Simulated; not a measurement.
BH2 (SMILES [BH2]), charge 0, multiplicity 2, relaxed at each level with the program; harmonic frequencies from differences of analytic forces, average atomic masses, frozen cores. Open shells are unrestricted.

| level | harmonic frequencies (cm⁻¹) | ZPE (eV) | cost over B3LYP/def2-TZVPP (rough) |
|---|---|---|---|
| B3LYP/def2-TZVPP | 985 2588 2757 | 0.392 | ×1 |
| PBE0/def2-TZVPP | 978 2584 2755 | 0.392 | ×1 |
| wB97X-V/def2-TZVPP | 995 2589 2757 | 0.393 | ×3 |
| CCSD(T)/cc-pVDZ | 1033 2582 2743 | 0.394 | ×1 |
| CCSD(T)/cc-pVTZ | 1019 2589 2755 | 0.394 | ×10 |
| CCSD(T)/cc-pVQZ | 1015 2595 2760 | 0.395 | - |

Measured: fundamentals as far as tabulated 954 cm⁻¹ [NIST CCCBDB]. Measured modes stand in the spectroscopists' order.
